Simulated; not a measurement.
One start relaxed at several levels (unnamed code in def2-TZVP with def2 ECPs; no orbitals frozen; the program runs unrestricted): PtH4, multiplicity 3.

```xyz
5

Pt    -0.0459     0.0169    -0.0217
H     -0.0069    -0.0270     1.6780
H      1.5598    -0.0488    -0.5400
H     -0.7103     1.4171    -0.5540
H     -0.7968    -1.3583    -0.5622
```
Charge 0, spin multiplicity 3.

MP2 started from a stationary point reached with r2SCANh/def2-TZVP with def2 ECPs; CCSD(T) started from a stationary point reached with r2SCANh/def2-TZVP with def2 ECPs. The start has about Cs symmetry, which a relaxation tends to keep; saddle points are then followed down their imaginary modes, and whether a run stops on one can hang on numerical noise. Bonds are judged by distance (1.2 times the sum of covalent radii, 1.32 for bridging hydrogen, 1.5 where pieces are held stiffly; atoms across a flat four-ring of two O, N, S or halogen bridges, and doubly bridged s-block atoms, are not joined).

The multiplicity alone is fixed; the levels may sit in different spatial states.

```tsv
level	first stationary point	lowering from it (kcal/mol)	final structure	point group	Pt–H bonds (Å)	lowest mode (cm⁻¹)	rough cost (core-s, shared machine)
r2SCANh	minimum	0.0	same bonds, four-coordinate with largest angles of 139° and 139°	D2d	1.597 to 1.598	222	100
CAM-B3LYP	minimum	0.0	same bonds, four-coordinate with largest angles of 139° and 139°	D2d	1.603	213	100
MP2	saddle of order 2, 281i, 281i cm⁻¹	8.3	same bonds, square pyramidal with the centre at the apex	C4v	1.576	412	200 (from a pre-relaxed start)
CCSD(T)	not tested (no Hessian)	0.0	same bonds, four-coordinate with largest angles of 139° and 139°	D2d	1.595	-	2000 (from a pre-relaxed start)
```

Spin–orbit coupling is left out, which matters for heavy atoms.
r2SCANh: At this level the state lies 45.2 kcal/mol above the end found at multiplicity 1.
r2SCANh, CAM-B3LYP: At the end point <S²> = 2.01.
CAM-B3LYP: At this level the state lies 49.7 kcal/mol above the end found at multiplicity 1.
MP2: At this level the state lies 51.0 kcal/mol above the end found at multiplicity 1.
MP2: At the end point <S²> of the reference = 2.03.
CCSD(T): At this level the state lies 50.5 kcal/mol above the end found at multiplicity 1.
CCSD(T): At the end point <S²> of the reference = 2.02.
CCSD(T): Frozen orbitals beyond the core potentials: 0.
